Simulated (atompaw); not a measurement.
## Scattering properties, PAW (atompaw) potential for Ti (Z = 22)

```json
{
  "Element": "titanium (Ti)",
  "Generator": "atompaw 4.2.0.5",
  "Type": "PAW",
  "Functional": "PBEsol",
  "Relativity": "scalar-relativistic",
  "Frozen core": "[Ne]",
  "Valence charge": "12",
  "Reference configuration": "3s2 3p6 3d2.5 4s1.5 4p0",
  "Partial waves": "3s (bound): rc 1.45 bohr; 4s (bound): rc 1.75 bohr; 3p (bound): rc 1.60 bohr; 4p (bound, empty): rc 1.85 bohr; 3d (bound): rc 2.10 bohr; 3d channel at 0.3 Ry: rc 2.10 bohr",
  "Local potential": "bessel scheme, radius 1.55 bohr",
  "Core correction": "smooth core density matched at 2.10 bohr",
  "Augmentation charge": "besselshape compensation charge, radius 1.55 bohr; PAW radius 2.10 bohr; waves and projectors: modrrkj vanderbiltortho"
}
```

The phase is arctan(r·u′/u) with u = r·R(r), unwrapped; energies in Ry, scanned from -6 to 5 Ry. A pole is an energy at which the radial function vanishes at the test radius. The pseudo phase is shifted by a multiple of π to meet the all-electron one at the reference energy, and phase errors are pseudo minus all-electron; the curves can meet again beyond the range given. Levels narrower than the energy grid can be missing from the lists of poles.

Task: For each channel, where are the poles, and over which energies does the pseudopotential scatter like the atom?

Result:

```tsv
channel	radius (bohr)	reference energy (Ry)	poles, all-electron	poles, pseudo	unbroken range about the reference energy with phases within 0.05 rad	phase error 1 Ry above the reference energy (rad)
s	2.11	-0.30	-4.28	-4.28	the whole range	-0.001
p	2.11	-0.09	-2.43	-2.43	the whole range	+0.001
d	2.11	-0.21	0.48	0.48	below 2.9	-0.000
```

Phases in the d channel:

```json
{"E (Ry)": "-6.00", "all-electron": "1.377", "pseudo": "1.376"}
{"E (Ry)": "-5.76", "all-electron": "1.373", "pseudo": "1.372"}
{"E (Ry)": "-5.52", "all-electron": "1.369", "pseudo": "1.368"}
{"E (Ry)": "-5.28", "all-electron": "1.364", "pseudo": "1.363"}
{"E (Ry)": "-5.04", "all-electron": "1.359", "pseudo": "1.358"}
{"E (Ry)": "-4.80", "all-electron": "1.354", "pseudo": "1.353"}
{"E (Ry)": "-4.56", "all-electron": "1.348", "pseudo": "1.347"}
{"E (Ry)": "-4.32", "all-electron": "1.342", "pseudo": "1.340"}
{"E (Ry)": "-4.08", "all-electron": "1.335", "pseudo": "1.333"}
{"E (Ry)": "-3.84", "all-electron": "1.327", "pseudo": "1.326"}
{"E (Ry)": "-3.60", "all-electron": "1.318", "pseudo": "1.317"}
{"E (Ry)": "-3.36", "all-electron": "1.309", "pseudo": "1.308"}
{"E (Ry)": "-3.12", "all-electron": "1.298", "pseudo": "1.297"}
{"E (Ry)": "-2.88", "all-electron": "1.285", "pseudo": "1.284"}
{"E (Ry)": "-2.64", "all-electron": "1.271", "pseudo": "1.270"}
{"E (Ry)": "-2.40", "all-electron": "1.254", "pseudo": "1.253"}
{"E (Ry)": "-2.16", "all-electron": "1.233", "pseudo": "1.232"}
{"E (Ry)": "-1.92", "all-electron": "1.207", "pseudo": "1.206"}
{"E (Ry)": "-1.68", "all-electron": "1.173", "pseudo": "1.173"}
{"E (Ry)": "-1.44", "all-electron": "1.127", "pseudo": "1.127"}
{"E (Ry)": "-1.20", "all-electron": "1.060", "pseudo": "1.060"}
{"E (Ry)": "-0.96", "all-electron": "0.949", "pseudo": "0.949"}
{"E (Ry)": "-0.72", "all-electron": "0.735", "pseudo": "0.735"}
{"E (Ry)": "-0.48", "all-electron": "0.228", "pseudo": "0.228"}
{"E (Ry)": "-0.24", "all-electron": "-0.673", "pseudo": "-0.673"}
{"E (Ry)": "0.00", "all-electron": "-1.218", "pseudo": "-1.218"}
{"E (Ry)": "0.24", "all-electron": "-1.450", "pseudo": "-1.450"}
{"E (Ry)": "0.48", "all-electron": "-1.572", "pseudo": "-1.572"}
{"E (Ry)": "0.72", "all-electron": "-1.652", "pseudo": "-1.652"}
{"E (Ry)": "0.96", "all-electron": "-1.712", "pseudo": "-1.712"}
{"E (Ry)": "1.20", "all-electron": "-1.763", "pseudo": "-1.764"}
{"E (Ry)": "1.44", "all-electron": "-1.812", "pseudo": "-1.813"}
{"E (Ry)": "1.68", "all-electron": "-1.861", "pseudo": "-1.863"}
{"E (Ry)": "1.92", "all-electron": "-1.915", "pseudo": "-1.920"}
{"E (Ry)": "2.16", "all-electron": "-1.979", "pseudo": "-1.987"}
{"E (Ry)": "2.40", "all-electron": "-2.059", "pseudo": "-2.073"}
{"E (Ry)": "2.64", "all-electron": "-2.164", "pseudo": "-2.190"}
{"E (Ry)": "2.88", "all-electron": "-2.310", "pseudo": "-2.359"}
{"E (Ry)": "3.12", "all-electron": "-2.523", "pseudo": "-2.615"}
{"E (Ry)": "3.36", "all-electron": "-2.832", "pseudo": "-2.988"}
{"E (Ry)": "3.60", "all-electron": "-3.226", "pseudo": "-3.427"}
{"E (Ry)": "3.84", "all-electron": "-3.612", "pseudo": "-3.800"}
{"E (Ry)": "4.08", "all-electron": "-3.907", "pseudo": "-4.055"}
{"E (Ry)": "4.32", "all-electron": "-4.108", "pseudo": "-4.222"}
{"E (Ry)": "4.56", "all-electron": "-4.245", "pseudo": "-4.335"}
{"E (Ry)": "4.80", "all-electron": "-4.341", "pseudo": "-4.415"}
```

Timing: the atompaw run behind this took 12 s of wall time on one thread (processor not recorded).
